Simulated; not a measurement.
At II, 84 electrons, occupied as [Hg] 6p4.

Calculated with a radial shooting solver on a logarithmic mesh with Libxc functionals: Dirac Kohn-Sham, PBEsol, spin-unpolarised, spherical densities, finite nucleus; open shells fill j = l - 1/2 first; Fermi nuclear charge, rms radius 5.5391 fm.

Energy parts (eV):
| part | energy |
|---|---|
| total | -623501.40 |
| kinetic | 734997.01 |
| electron-nucleus | -1584970.21 |
| Hartree | 237609.63 |
| exchange-correlation | -11137.84 |

Orbitals (lengths in bohr, moments of r in powers of bohr; <r^-3> diverges for s and p1/2; r(max) is where P^2 peaks; r(90%) holds 90 % of the orbital's charge):
orbital  occ.  eigenvalue (eV)      <r>  r(90%)    r(max)  <r^-3>
1s1/2       2        -95647.68  0.01530  0.0281  0.009304       -
2s1/2       2        -17332.27  0.06361   0.100   0.05458       -
2p1/2       2        -16678.80  0.05197  0.0872   0.03965       -
2p3/2       4        -14080.49  0.06126  0.0995   0.04771   26560
3s1/2       2        -4234.384   0.1654   0.244    0.1536       -
3p1/2       2        -3936.060   0.1560   0.235    0.1428       -
3p3/2       4        -3350.395   0.1729   0.259    0.1590    6366
3d3/2       4        -2860.792   0.1498   0.233    0.1231    1123
3d5/2       6        -2737.578   0.1549   0.240    0.1275   901.3
4s1/2       2        -1003.090   0.3633   0.521    0.3441       -
4p1/2       2        -871.8234   0.3633   0.527    0.3409       -
4p3/2       4        -725.4683   0.3984   0.577    0.3734    1600
4d3/2       4        -511.7215   0.4001   0.595    0.3632   259.0
4d5/2       6        -484.4225   0.4111   0.611    0.3729   202.8
4f5/2       6        -205.7858   0.4149   0.653    0.3252   46.53
4f7/2       8        -199.2905   0.4208   0.662    0.3297   43.94
5s1/2       2        -194.0169   0.7894    1.12    0.7371       -
5p1/2       2        -147.0080   0.8346    1.20    0.7673       -
5p3/2       4        -117.1091   0.9206    1.32    0.8420   323.3
5d3/2       4         -50.1562    1.102    1.64    0.9502   38.11
5d5/2       6         -46.2307    1.139    1.69    0.9783   29.19
6s1/2       2         -27.4127    1.929    2.78     1.709       -
6p1/2       2         -16.6795    2.275    3.34     1.954       -
6p3/2       2         -13.3376    2.572    3.78     2.202   34.69

The highest occupied level is 6p3/2 at -13.338 eV. The electron density at the nucleus is 3.499e+06 e/bohr^3.

Time and hardware: the calculation behind this took 0.18 s (wall time) on one thread (processor not recorded).
